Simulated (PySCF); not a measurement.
These 3 structures share the formula C5H5BS. Method used: PBE0-D3(BJ)/def2-SVP geometry optimisation, gas phase (PySCF 2.14.0). One conformer each; no zero-point energy, no entropy. No frequencies were run at this level. Point groups hold within 0.08 Å.

Problem. Rank from lowest to highest electronic energy at this level (kJ/mol).
A. `[CH:1]#[C:2][B:3]([C:4]#[CH:5])[S:6][CH3:7]` with C2–B3–S6–C7 180°
B. `[CH:1]#[C:2][C:3]#[C:4][BH:5][S:6][CH3:7]` with C4–B5–S6–C7 180°
C. `[S:1]=[CH:2][C:3]1=[CH:4][CH:5]=[CH:6][BH:7]1` with S1–C2–C3–C4 180°

Solution. C (0.0), A (43.7), B (62.8).

```json
{"SMILES": "S=CC1=CC=CB1", "E (Eh)": "-615.82121", "E rel (kJ/mol)": "0.0", "dipole (D)": "3.94", "point group": "Cs", "A, B, C (MHz)": "7270, 1221, 1045"}
{"SMILES": "C#CB(C#C)SC", "E (Eh)": "-615.80458", "E rel (kJ/mol)": "43.7", "dipole (D)": "1.58", "point group": "Cs", "A, B, C (MHz)": "2649, 1751, 1061"}
{"SMILES": "C#CC#CBSC", "E (Eh)": "-615.79729", "E rel (kJ/mol)": "62.8", "dipole (D)": "1.04", "point group": "Cs", "A, B, C (MHz)": "17153, 658.1, 636.4"}
```

Run times: 3 timed runs behind this (PBE0-D3(BJ)/def2-SVP geometry optimisation; inputs of 12 atoms) took 30 to 69 s of wall time each, on one thread of Arm Neoverse N1 or Arm Neoverse V1. The hosts were shared with other jobs, which can slow a run.
